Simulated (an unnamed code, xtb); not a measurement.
Relative energy of two isomers of C3H10B2Si

We compare a, `B[SiH2]BC1CC1`, a singlet, with b, `BC(=C)[SiH2]BC`, a singlet. Both are isolated molecules in the gas phase, relaxed with PBE-D3(BJ)/def2-SVP; each stands in its lowest conformer found.

Question: Estimate which is lower in electronic energy at CCSD(T)/def2-SVP + ΔMP2/def2-TZVPP, and by roughly how much.

Answer: The CCSD(T)/def2-SVP + ΔMP2/def2-TZVPP calculation puts structure b lower, by 0.525 eV.

The same difference at several levels:

| level | geometry | E(b) − E(a) (eV) | departure from the last row (eV) | job, with rough time for the two |
| --- | --- | --- | --- | --- |
| PBE-D3(BJ)/def2-SVP | PBE-D3(BJ)/def2-SVP | −0.432 | +0.093 | optimisation, 3.7 min |
| HF/def2-SVP | PBE-D3(BJ)/def2-SVP | −0.485 | +0.039 | part of the CCSD(T) run |
| MP2/def2-SVP | PBE-D3(BJ)/def2-SVP | −0.383 | +0.142 | part of the CCSD(T) run |
| CCSD(T)/def2-SVP | PBE-D3(BJ)/def2-SVP | −0.434 | +0.091 | single point |
| CCSD(T)/def2-SVP + ΔMP2/def2-TZVPP | PBE-D3(BJ)/def2-SVP | −0.525 |  | single point, 81 s |

As drawn, b has 1 C–B, 1 C=C, 1 C–Si in place of 1 B–Si, 3 C–C. Structure a has a 3-membered ring, b no ring.

The levels shown agree on the order. The largest departure from CCSD(T)/def2-SVP + ΔMP2/def2-TZVPP is that of MP2/def2-SVP, 0.142 eV. Levels run at GFN2-xTB geometries aren't shown. The last row adds to CCSD(T) the change of the MP2 difference between the two basis sets, here −0.091 eV.

With thermal terms from frequencies at re-optimised GFN2-xTB minima (ideal gas, soft modes damped towards free rotors, one conformer each, 298.15 K, 1 atm): on the last row, ΔE + ΔZPE = −0.620, ΔH = −0.584, ΔG = −0.664 eV.

The correlated steps freeze 10 core orbitals. Codes used: unnamed code, xtb 6.7.1; the last row on 2 threads of Intel(R) Xeon(R) Processor @ 2.70GHz on a shared host.
